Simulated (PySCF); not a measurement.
Al2(mu-Br)2(H)4 (Al₂Br₂H₄), SMILES [AlH2][Br].[AlH2][Br] (of the two monomers; the molecule is their bridged dimer), neutral, multiplicity 1.

Geometry optimised at B3LYP-D3(BJ)/def2-SVP. The isomer is the one that the SMILES or the coordinates give; other isomers of the formula were not compared.

Calculation: B3LYP-D3(BJ)/def2-SVP in PySCF.

Frequencies are harmonic and unscaled.

Computed harmonic wavenumbers and intensities:
```json
[
 {"mode": "1", "ν (cm⁻¹)": "24", "IR (km/mol)": "0.1", "Raman (Å⁴/amu)": "0.0", "depolarisation": "–", "moving atoms (share of kinetic energy)": "Al 59 %, Br 25 %, H 17 %"},
 {"mode": "2", "ν (cm⁻¹)": "133", "IR (km/mol)": "0.0", "Raman (Å⁴/amu)": "2.7", "depolarisation": "0.67", "moving atoms (share of kinetic energy)": "Br 80 %, Al 18 %"},
 {"mode": "3", "ν (cm⁻¹)": "206", "IR (km/mol)": "0.0", "Raman (Å⁴/amu)": "0.1", "depolarisation": "0.75", "moving atoms (share of kinetic energy)": "Al 75 %, Br 25 %"},
 {"mode": "4", "ν (cm⁻¹)": "277", "IR (km/mol)": "99.9", "Raman (Å⁴/amu)": "0.0", "depolarisation": "–", "moving atoms (share of kinetic energy)": "Al 70 %, Br 27 %"},
 {"mode": "5", "ν (cm⁻¹)": "287", "IR (km/mol)": "31.8", "Raman (Å⁴/amu)": "0.0", "depolarisation": "–", "moving atoms (share of kinetic energy)": "Al 65 %, Br 27 %, H 8 %"},
 {"mode": "6", "ν (cm⁻¹)": "292", "IR (km/mol)": "0.0", "Raman (Å⁴/amu)": "14.6", "depolarisation": "0.11", "moving atoms (share of kinetic energy)": "Al 75 %, Br 20 %"},
 {"mode": "7", "ν (cm⁻¹)": "429", "IR (km/mol)": "0.0", "Raman (Å⁴/amu)": "21.8", "depolarisation": "0.75", "moving atoms (share of kinetic energy)": "H 98 %"},
 {"mode": "8", "ν (cm⁻¹)": "444", "IR (km/mol)": "0.0", "Raman (Å⁴/amu)": "0.0", "depolarisation": "–", "moving atoms (share of kinetic energy)": "H 100 %"},
 {"mode": "9", "ν (cm⁻¹)": "447", "IR (km/mol)": "0.0", "Raman (Å⁴/amu)": "11.7", "depolarisation": "0.75", "moving atoms (share of kinetic energy)": "H 89 %, Al 11 %"},
 {"mode": "10", "ν (cm⁻¹)": "462", "IR (km/mol)": "72.6", "Raman (Å⁴/amu)": "0.0", "depolarisation": "–", "moving atoms (share of kinetic energy)": "H 87 %, Al 11 %"},
 {"mode": "11", "ν (cm⁻¹)": "605", "IR (km/mol)": "0.0", "Raman (Å⁴/amu)": "47.6", "depolarisation": "0.75", "moving atoms (share of kinetic energy)": "H 96 %"},
 {"mode": "12", "ν (cm⁻¹)": "704", "IR (km/mol)": "579.6", "Raman (Å⁴/amu)": "0.0", "depolarisation": "–", "moving atoms (share of kinetic energy)": "H 90 %, Al 10 %"},
 {"mode": "13", "ν (cm⁻¹)": "734", "IR (km/mol)": "686.2", "Raman (Å⁴/amu)": "0.0", "depolarisation": "–", "moving atoms (share of kinetic energy)": "H 96 %"},
 {"mode": "14", "ν (cm⁻¹)": "753", "IR (km/mol)": "0.1", "Raman (Å⁴/amu)": "34.3", "depolarisation": "0.55", "moving atoms (share of kinetic energy)": "H 95 %"},
 {"mode": "15", "ν (cm⁻¹)": "1968", "IR (km/mol)": "199.5", "Raman (Å⁴/amu)": "0.0", "depolarisation": "–", "moving atoms (share of kinetic energy)": "H 99 %"},
 {"mode": "16", "ν (cm⁻¹)": "1972", "IR (km/mol)": "0.0", "Raman (Å⁴/amu)": "523.7", "depolarisation": "0.06", "moving atoms (share of kinetic energy)": "H 99 %"},
 {"mode": "17", "ν (cm⁻¹)": "1990", "IR (km/mol)": "0.1", "Raman (Å⁴/amu)": "133.4", "depolarisation": "0.75", "moving atoms (share of kinetic energy)": "H 94 %"},
 {"mode": "18", "ν (cm⁻¹)": "1992", "IR (km/mol)": "376.0", "Raman (Å⁴/amu)": "0.1", "depolarisation": "0.74", "moving atoms (share of kinetic energy)": "H 94 %"}
]
```
